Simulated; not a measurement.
PBE exchange is replaced step by step with exact exchange (0 % is PBE, 25 % PBE0; no dispersion term), basis def2-SVP. System: WCp(SnMe3)(CO)3 (C11H14O3SnW). The state is a singlet with charge 0. Geometry: PBE-D4/def2-SVP, each spin state at its own.

Geometry of the singlet:

```csv
atom,x (Å),y (Å),z (Å)
W1,-0.7815,0.1776,-1.1497
C2,1.2356,-1.0779,-1.5170
C3,1.2869,0.1036,-2.3301
C4,0.2171,0.0360,-3.2787
C5,-0.5024,-1.1926,-3.0471
C6,0.1297,-1.8762,-1.9609
H7,1.9476,-1.3479,-0.7284
H8,2.0267,0.9083,-2.2451
H9,0.0009,0.7735,-4.0602
H10,-1.3636,-1.5540,-3.6209
H11,-0.1705,-2.8446,-1.5435
Sn12,0.2727,0.1889,1.5475
C13,-1.0001,1.2233,2.9688
C14,0.5194,-1.8868,2.1877
C15,2.2271,1.1667,1.4826
H16,-0.5415,1.1957,3.9766
H17,-1.9901,0.7306,3.0047
H18,-1.1263,2.2762,2.6535
H19,-0.4608,-2.3999,2.1529
H20,1.2334,-2.4218,1.5321
H21,0.9028,-1.9064,3.2274
H22,2.9196,0.6201,0.8134
H23,2.1053,2.2027,1.1124
H24,2.6597,1.1937,2.5026
C25,-2.0553,-0.6574,0.1246
O26,-2.8069,-1.2229,0.8281
C27,-2.4785,0.9799,-1.8004
O28,-3.4674,1.4393,-2.2201
C29,-0.5606,2.0300,-0.4718
O30,-0.3790,3.1424,-0.1409
```

In the def2 sets Sn, W take a core potential; there is no spin–orbit coupling.

| exact exchange (%) | HOMO (eV) | LUMO (eV) | gap (eV) | triplet − singlet (kJ/mol) |
| --- | --- | --- | --- | --- |
| 5 | -5.60 | -1.85 | 3.75 | 224.6 |
| 15 | -6.00 | -1.55 | 4.45 | 228.6 |
| 35 | -6.82 | -0.93 | 5.89 | 235.2 |
| 50 | -7.46 | -0.46 | 7.00 | 239.3 |

Task: Fit a straight line to the column «triplet − singlet (kJ/mol)» against the share of exact exchange and predict its value at 10 %.

Result: With x = exact exchange (%) and y = triplet − singlet (kJ/mol): mean x = 26.25, mean y = 231.9; Σ(x − x̄)(y − ȳ) = 396.9, Σ(x − x̄)² = 1219; slope b = 0.3256, intercept a = ȳ − b·x̄ = 223.4. The residuals of the fitted rows reach 0.4. At x = 10 the line gives 223.4 + (0.3256 × 10) = 226.7; the run gave 226.6, 0.1 less than the line.

Cost: 10 timed runs behind this (inputs of 30 atoms) took 3.9 to 8.5 s of wall time each (median 6.8 s), on one NVIDIA H100 GPU, with 2 threads of AMD EPYC 7R13. Launch command: `dft run in.yaml --threads 2 --pin off --events-out ev --progress --plain --max-ram 31744MiB --backend cuda --devices 0, --max-vram 18GiB`. The hosts and some GPUs were shared, and the program was a development build.
